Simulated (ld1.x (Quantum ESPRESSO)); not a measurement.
**Ti (Z = 22): excitation energies, all-electron against TM**

* Element: titanium (Ti)
* Generator: ld1.x (Quantum ESPRESSO) 7.5
* Type: norm-conserving Troullier–Martins (Kleinman–Bylander form)
* Functional: PBE
* Relativity: scalar-relativistic
* Frozen core: [Ar]
* Valence charge: 4
* Reference configuration: 3d2 4s0 4p0 (charge +2)
* Partial waves: 4s (bound, empty): rc 2.80 bohr; 4p (bound, empty): rc 2.80 bohr; 3d (bound): rc 1.55 bohr
* Local potential: the d channel
* Core correction: Bessel-smoothed model core inside 0.80 bohr

Energies are relative to the spin-unpolarised reference configuration 3d2 4s0 4p0; without spin polarisation the order of configurations can differ from experiment.

| valence configuration | charge | ΔE all-electron (eV) | error AE − PS (meV) |
| --- | --- | --- | --- |
| 3d2 4s2 4p0 | 0 | -20.919 | -11 |
| 3d2 4s1 4p0 | +1 | -13.572 | -5.8 |
| 3d1 4s0 4p0 | +3 | 26.948 | -535 |
| 3d2 4s0 4p1 | +1 | -9.796 | +0.4 |
| 3d3 4s0 4p0 | +1 | -13.524 | -189 |
| 3d2 4s1.5 4p0 | +0.5 | -17.982 | -8.7 |
| 3d1 4s2 4p1 | 0 | -16.247 | -583 |

Levels in the configuration 3d1 4s0 4p0:

```
level  all-electron (eV)  pseudo (eV)
   3d            -34.691      -35.921
```

These tests converged, but a pseudo level misses the all-electron one widely, so the file describes the atom poorly there or has found another state: 3d1 4s0 4p0: empty 4p by 3.7 eV (a node warning on the way).

Note: ghost states, extra bound levels that the all-electron valence spectrum of the same l lacks: s at -195.5 eV, p at -84.1 eV. A true bound ghost makes a file unfit for plane-wave use.

Timing: the run behind this took 0.93 s on one thread (processor not recorded).
